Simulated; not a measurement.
Rn IV, configuration [Hg] 6p2 7p1 (not the ground configuration). All-electron calculation, Dirac Kohn-Sham, BP86, spin-unpolarised, spherical densities, point nucleus; open shells fill j = l - 1/2 first. Program: a radial shooting solver on a logarithmic mesh with Libxc functionals.

Normalised radial functions P(r) = r R(r) (large component), r in bohr:

```
   r/bohr * 5p3/2, o 6s1/2, + 6p3/2 (the largest magnitude, 1.25, reaches the edge; | marks zero, & curves that meet)
 0.003403                             & o
 0.003993                             +*o
 0.004686                             +*o
 0.005499                             +*o
 0.006453                             |&o
 0.007573                             |+&
 0.008887                             |+&
  0.01043                             |+o*
  0.01224                             |& *
  0.01436                             |o+ *
  0.01685                             o +  *
  0.01978                            o| +   *
  0.02321                           o |  +   *
  0.02724                           o |  +   *
  0.03196                          o  |  +    *
  0.03751                         o   |  +   *
  0.04402                         o   |  +   *
  0.05165                          o  | +  *
  0.06062                           o |+*
  0.07113                            *&
  0.08348                        *  + | o
  0.09718                     *    +  |   o
    0.114                   *     +   |    o
   0.1338                   *     +   |    o
    0.157                      *   +  |  o
   0.1843                           *+o
   0.2163                         o   | +  *
   0.2538                      o      |    +      *
   0.2978                      o      |     +        *
   0.3495                         o   |    +        *
   0.4102                             |o+    *
   0.4813                          *+ |     o
   0.5648               *       +     |         o
   0.6629      *             +        |         o
   0.7779  *                 +        |     o
   0.9128   *                    +   o|
    1.071       *            o        +
    1.257             *o              |      +
    1.475          o        *         |            +
    1.731          o             *    |               +
    2.032             o             * |                +
    2.384                 o          *|               +
    2.798                     o       *           +
    3.283                         o   *       +
    3.853                           o *    +
    4.521                            o* +
    5.306                             &+
    6.226                             &
    7.307                             &
    8.575                             &
    10.06                             &
    11.81                             &
    13.86                             &
```

5p3/2: eigenvalue -154.32 eV, 3 radial nodes at r = 0.0678, 0.193, 0.462 bohr, <r> = 0.894 bohr, 90 % of the charge inside 1.28 bohr. 6s1/2: eigenvalue -54.377 eV, 5 radial nodes at r = 0.0173, 0.0703, 0.181, 0.403, 0.903 bohr, <r> = 1.76 bohr, 90 % of the charge inside 2.49 bohr. 6p3/2 (empty): eigenvalue -36.265 eV, 4 radial nodes at r = 0.0677, 0.191, 0.447, 1.06 bohr, <r> = 2.18 bohr, 90 % of the charge inside 3.12 bohr.

Time and hardware: the calculation behind this needed 0.18 s on one thread (processor not recorded).
